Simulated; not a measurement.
The numbers below are computed, except where a source is named.
All-electron atom: Lv I in [Rn] 5f14 6d10 7s2 7p4 (a chosen configuration; the ground configuration is not known). Code: a radial shooting solver on a logarithmic mesh with Libxc functionals. Model: Dirac Kohn-Sham, XLYP, spin-unpolarised, spherical densities, point nucleus; open shells fill j = l - 1/2 first.

Normalised radial functions P(r) = r R(r) (large component), r in bohr:

r	5f7/2	7s1/2	7p1/2
0.0007058	0.0000	0.0651	0.0183
0.0008282	0.0000	0.0693	0.0202
0.0009719	0.0000	0.0734	0.0223
0.00115	0.0000	0.0775	0.0248
0.001349	0.0000	0.0812	0.0275
0.001583	0.0000	0.0844	0.0305
0.001858	0.0000	0.0868	0.0339
0.002198	0.0000	0.0884	0.0379
0.002579	0.0000	0.0886	0.0422
0.003027	0.0000	0.0870	0.0471
0.003581	0.0000	0.0832	0.0528
0.004202	0.0000	0.0769	0.0587
0.004931	0.0000	0.0676	0.0652
0.005787	0.0001	0.0549	0.0721
0.006845	0.0002	0.0375	0.0796
0.008033	0.0003	0.0171	0.0866
0.009427	0.0005	-0.0067	0.0928
0.01106	0.0009	-0.0330	0.0977
0.01309	0.0017	-0.0618	0.1001
0.01536	0.0029	-0.0876	0.0984
0.01802	0.0051	-0.1086	0.0915
0.02115	0.0088	-0.1207	0.0777
0.02502	0.0154	-0.1190	0.0545
0.02936	0.0256	-0.0997	0.0237
0.03445	0.0420	-0.0614	-0.0145
0.04075	0.0690	-0.0029	-0.0588
0.04782	0.1080	0.0626	-0.0985
0.05612	0.1642	0.1240	-0.1268
0.06586	0.2415	0.1634	-0.1335
0.07791	0.3476	0.1612	-0.1079
0.09143	0.4696	0.1065	-0.0501
0.1073	0.6016	0.0059	0.0319
0.1259	0.7232	-0.1133	0.1169
0.1489	0.8055	-0.2088	0.1755
0.1748	0.8012	-0.2216	0.1711
0.2051	0.6803	-0.1329	0.0945
0.2426	0.4077	0.0455	-0.0440
0.2847	0.0229	0.2224	-0.1788
0.3341	-0.4322	0.3108	-0.2499
0.3921	-0.8752	0.2453	-0.2094
0.4638	-1.2281	0.0209	-0.0473
0.5443	-1.3877	-0.2454	0.1606
0.6388	-1.3583	-0.4291	0.3276
0.7496	-1.1761	-0.4293	0.3734
0.8867	-0.8944	-0.2124	0.2571
1.041	-0.6143	0.1291	0.0201
1.221	-0.3762	0.4835	-0.2670
1.433	-0.2042	0.7435	-0.5243
1.695	-0.0935	0.8542	-0.6992
1.989	-0.0384	0.8095	-0.7530
2.334	-0.0135	0.6654	-0.7088
2.762	-0.0037	0.4724	-0.5912
3.241	-0.0009	0.3004	-0.4495
3.803	-0.0002	0.1680	-0.3101
4.463	0.0000	0.0818	-0.1932
5.279	0.0000	0.0325	-0.1044
6.195	0.0000	0.0112	-0.0511
7.27	0.0000	0.0032	-0.0217
8.532	0.0000	0.0007	-0.0079
10.09	0.0000	0.0001	-0.0022
11.84	0.0000	0.0000	-0.0005

5f7/2: eigenvalue -117.80 eV, 1 radial node at r = 0.287 bohr, <r> = 0.650 bohr, 90 % of the charge inside 0.970 bohr. 7s1/2: eigenvalue -20.429 eV, 6 radial nodes at r = 0.00903, 0.0411, 0.108, 0.233, 0.470, 0.983 bohr, <r> = 1.97 bohr, 90 % of the charge inside 2.83 bohr. 7p1/2: eigenvalue -9.647 eV, 5 radial nodes at r = 0.0325, 0.101, 0.231, 0.482, 1.05 bohr, <r> = 2.37 bohr, 90 % of the charge inside 3.51 bohr.

The run behind this took 0.23 s (wall time) on one thread of Arm Neoverse V2. The host was shared, so the time is rough.
